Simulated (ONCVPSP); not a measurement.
## Cutoff test, U (Z = 92), ONCV

uranium (U), optimised norm-conserving Vanderbilt (ONCV), made with ONCVPSP 4.0.1 (PBE, scalar-relativistic). Core [Xe] 4f14 5d10, reference 5f2 6s2 6p6 6d2 7s2. Waves: 6s+7s: rc 2.30 bohr, ncon 4, nbas 7, qcut 6.3 1/bohr, 2 projectors; 6p: rc 1.85 bohr, ncon 3, nbas 6, qcut 4.4 1/bohr, 2 projectors, debl 2.8 Ha; 6d: rc 3.75 bohr, ncon 4, nbas 9, qcut 3.7 1/bohr, 1 projector; 5f: rc 1.45 bohr, ncon 5, nbas 10, qcut 11.5 1/bohr, 2 projectors, debl 2.3 Ha. Local part: polynomial inside 1.30 bohr (lpopt 5, dvloc0 0 Ha). Core correction: Teter function, fcfact 3, rcfact 1.1.

**Question.** For each optimised wave give the share of its norm inside rc, the residual kinetic energy above qcut (Ha) and the cutoffs (Ha) for errors of 10, 1, 0.1 and 0.01 mHa per electron.

**Answer.**

| wave | norm inside rc | residual KE | 10 mHa | 1 mHa | 0.1 mHa | 0.01 mHa |
| --- | --- | --- | --- | --- | --- | --- |
| 6s | 0.952 | 2.0e-07 | 9.4 | 12.3 | 14.6 | 16.4 |
| 7s | 0.078 | 1.4e-07 | 8.0 | 11.6 | 14.3 | 16.5 |
| 6p | 0.588 | 3.0e-03 | 7.3 | 19.3 | 41.9 | 85.7 |
| p projector 2 | 0.088 | 6.8e-03 | 9.0 | 18.9 | 36.6 | 44.0 |
| 6d | 0.768 | 1.7e-06 | 3.4 | 4.6 | 5.4 | 6.5 |
| 5f | 0.620 | 5.1e-06 | 42.4 | 51.3 | 58.3 | 64.3 |
| f projector 2 | 0.074 | 7.9e-06 | 39.8 | 50.4 | 58.6 | 65.4 |

The occupied waves need 51 Ha and 58 Ha for 1 and 0.1 mHa. Note: ghosts flagged at negative energy: s at -172.4 eV; GHOST(+) flagged for p at 49.7 eV. A true bound ghost makes a file unfit for plane-wave use.

Time and hardware: the ONCVPSP run behind this needed 4.8 s (wall time) on one thread (processor not recorded).
